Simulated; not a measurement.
Consider the substitution at a C–C bond: `C=C(C)C(O)=S` + silanol → `OC(=S)O[SiH3]` + propene.

Gas-phase electronic energies from the program, PBE0-D4/def2-TZVP geometries. CCSD(T)/CBS adds triple-zeta CCSD(T) − MP2 to the extrapolated MP2 energy (def2 sets, frozen cores). DFT in def2-TZVPP. One conformer a species, not always the lowest.

```tsv
level	ΔE (kcal/mol)
PBE0	0.9
HF/CBS(def2)	-1.8
```

Task: What does CCSD(T)/CBS give? (Estimate.)

Result: Computed: +3.6 kcal/mol. The listed levels differ from it by -2.7, -5.4 kcal/mol.

Largest T1 diagnostic among the species: 0.016.

In def2-TZVPP, CCSD(T) changes the Hartree–Fock value by +4.7 kcal/mol (the triples alone add +0.8 kcal/mol) and MP2 changes it by +6.2 kcal/mol. The D4 term adds +0.7 kcal/mol with B3LYP and +0.4 kcal/mol with PBE0; it sums over pairs of atoms, weighted by their polarisabilities, and B3LYP, whose exchange is more repulsive, gets the larger term.

B3LYP here is the variant with VWN-RPA as its local correlation; programs differ in this.

CCSD(T)/CBS has its own doubt, a few kJ/mol and more with outer-core shells, so smaller differences from it don't rank the levels.

Wall-clock times of runs on species here (6 to 12 atoms): PBE0-D4/def2-TZVPP single point (4 runs), 1 to 3.2 s each; CCSD(T)/def2-TZVPP single point (4 runs), 5.5 s to 2.6 min each. They ran on 2 to 4 threads of Arm Neoverse V1 or Intel Xeon Platinum 8488C (where recorded). Some hosts were shared, and the program was a development build.
